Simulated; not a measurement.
One start relaxed at several levels (unnamed code in def2-TZVP; correlated levels with the program's default frozen cores; r2SCANh unrestricted, CAM-B3LYP unrestricted, MP2 restricted, CCSD(T) restricted): GaH3, multiplicity 1.

```xyz
4

Ga    -0.0104    -0.0092    -0.0154
H      0.6659    -0.4329     1.3467
H     -0.3184     1.4959    -0.2498
H     -0.3372    -1.0538    -1.0815
```
Charge 0, spin multiplicity 1.

MP2 started from a stationary point reached with r2SCANh/def2-TZVP; CCSD(T) started from a stationary point reached with r2SCANh/def2-TZVP. Bonds are judged by distance (1.2 times the sum of covalent radii, 1.32 for bridging hydrogen, 1.5 where pieces are held stiffly; atoms across a flat four-ring of two O, N, S or halogen bridges, and doubly bridged s-block atoms, are not joined).

```json
[
 {"level": "r2SCANh", "first stationary point": "minimum", "lowering from it (kcal/mol)": "0.0", "final structure": "same bonds, trigonal planar", "point group": "D3h", "Ga–H bonds (Å)": "1.560", "lowest mode (cm⁻¹)": "734", "rough cost (core-s, shared machine)": "30"},
 {"level": "CAM-B3LYP", "first stationary point": "minimum", "lowering from it (kcal/mol)": "0.0", "final structure": "same bonds, trigonal planar", "point group": "D3h", "Ga–H bonds (Å)": "1.561", "lowest mode (cm⁻¹)": "735", "rough cost (core-s, shared machine)": "30"},
 {"level": "MP2", "first stationary point": "minimum", "lowering from it (kcal/mol)": "0.0", "final structure": "same bonds, trigonal planar", "point group": "D3h", "Ga–H bonds (Å)": "1.556", "lowest mode (cm⁻¹)": "746", "rough cost (core-s, shared machine)": "10 (from a pre-relaxed start)"},
 {"level": "CCSD(T)", "first stationary point": "minimum", "lowering from it (kcal/mol)": "0.0", "final structure": "same bonds, trigonal planar", "point group": "D3h", "Ga–H bonds (Å)": "1.566", "lowest mode (cm⁻¹)": "725", "rough cost (core-s, shared machine)": "80 (from a pre-relaxed start)"}
]
```

No other multiplicity that converged ends lower.
r2SCANh, CAM-B3LYP: At the end point <S²> = 0.00.
